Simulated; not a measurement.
Initial-state core-level shifts of the radium ion Ra+ when its valence configuration changes from [Rn] 7s1. All-electron calculation, scalar-relativistic Kohn-Sham, PBEsol, spin-polarised, spherical densities, finite nucleus; open shells are filled with parallel spins first (spin-orbit coupling, left out, can overturn this in heavy ions); Fermi nuclear charge, rms radius 5.7211 fm. Program: a radial shooting solver on a logarithmic mesh with Libxc functionals. Shifts are changes of the shell-averaged eigenvalues in eV (positive: less bound); the change of the density at the nucleus, which sets a Mossbauer isomer shift, is in e/bohr^3, on a base of 4.841e+06.

valence          3p      5s      6s      6p  density at nucleus
6d1          +1.042  +1.036  +1.040  +0.936              -113.1
7p1          -1.350  -1.345  -1.320  -1.248              -106.6
5f1          +0.823  +0.860  +0.491  +0.279              -122.8
7s0.5 7p0.5  -0.678  -0.675  -0.664  -0.630               -54.3
5f0.5 7s0.5  +0.694  +0.714  +0.490  +0.357               -64.5

Timing: 6 timed runs behind this took 0.29 to 0.4 s of wall time each (median 0.31 s), on one thread of Arm Neoverse V2. The hosts were shared with other jobs.
